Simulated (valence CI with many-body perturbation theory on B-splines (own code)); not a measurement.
The numbers below are computed, except where a source is named.
# No XXI: what each term of the Hamiltonian does

Method: configuration interaction combined with many-body perturbation theory (CI+MBPT): four valence electrons over a frozen Dirac-Fock core [Xe] 4f14 5d10, radial functions for each j: 8 s, 8 p, 9 d, 9 f, 6 g, 3 h, 2 i, with the one-electron correlation potential Σ1, the two-electron term Σ2, the three-electron term Σ3, Breit, model QED; selected CI, second order for the rest, scaled by the run's own slope (own B-spline code, finite nucleus).

No measured levels were compared; by estimate terms of the open shell hold to a few per cent of their energy, and close levels can change places; configurations with another count of f electrons can be misplaced by thousands of cm⁻¹. Core correlation moves these levels by up to 16000 cm⁻¹, and in measured spectra 5 to 20 % of such shifts remained as error; rates that hang on mixing are uncertain with them.

Each rung adds one term. CI alone is the Dirac-Coulomb CI over the frozen core; QED comes last and gives the full result, which names the levels. Energies are above (5f5/2^2 6s^2) J=4 on the same rung, in cm⁻¹.

Levels are named by their leading jj configuration (3d3/2^4 stands for four electrons in 3d with j = 3/2), which in mixed levels can hold well under half, so a name can repeat and another be missing.

| Level | CI alone |
| --- | --- |
| (5f5/2^2 6s^2) J=2 | 10972 |
| (5f5/2 5f7/2 6s^2) J=5 | 28294 |
| (5f5/2 5f7/2 6s^2) J=4 | 34158 |
| (5f5/2 5f7/2 6s^2) J=3 | 34976 |
| (5f5/2^2 6s^2) J=0 | 43519 |
| (5f5/2 5f7/2 6s^2) J=6 | 47937 |
| (5f5/2 5f7/2 6s^2) J=2 | 53082 |
| (5f5/2 5f7/2 6s^2) J=1 | 61792 |
| (5f7/2^2 6s^2) J=4 | 65687 |
| (5f7/2^2 6s^2) J=6 | 72050 |
| (5f7/2^2 6s^2) J=2 | 85355 |
| (5f5/2 6s^2 6p1/2) J=3 | 102745 |
| (5f7/2^2 6s^2) J=0 | 121536 |
| (5f5/2 6s^2 6p1/2) J=2 | 115439 |
| (5f5/2^3 6s) J=4 | 150983 |
| (5f5/2^3 6s) J=5 | 159455 |

Problem. What do these energies become with core correlation, Breit and QED?

Solution. (5f5/2^2 6s^2) J=2 10928 (-44); (5f5/2 5f7/2 6s^2) J=5 29057 (+763); (5f5/2 5f7/2 6s^2) J=4 35557 (+1398); (5f5/2 5f7/2 6s^2) J=3 35822 (+846); (5f5/2^2 6s^2) J=0 42510 (-1009); (5f5/2 5f7/2 6s^2) J=6 48144 (+207); (5f5/2 5f7/2 6s^2) J=2 52907 (-176); (5f5/2 5f7/2 6s^2) J=1 61093 (-699); (5f7/2^2 6s^2) J=4 67806 (+2119); (5f7/2^2 6s^2) J=6 71448 (-602); (5f7/2^2 6s^2) J=2 86309 (+954); (5f5/2 6s^2 6p1/2) J=3 123953 (+21208); (5f7/2^2 6s^2) J=0 124600 (+3064); (5f5/2 6s^2 6p1/2) J=2 135288 (+19850); (5f5/2^3 6s) J=4 135608 (-15374); (5f5/2^3 6s) J=5 144752 (-14703).

Problem. How does the ionisation energy move along the ladder, and which term matters most?

Solution. CI alone 428.39, + Σ1 431.03, + Σ2 433.01, + Σ3 432.93, + Breit 432.97, + QED 433.06 eV. The largest step is Σ1, 2.64 eV. NIST lists 448 ± 22 eV (theoretical).

The run behind this took 7.6 min (wall time) on one thread of Intel Xeon at 2.3 GHz. The host was shared, so the time is rough.
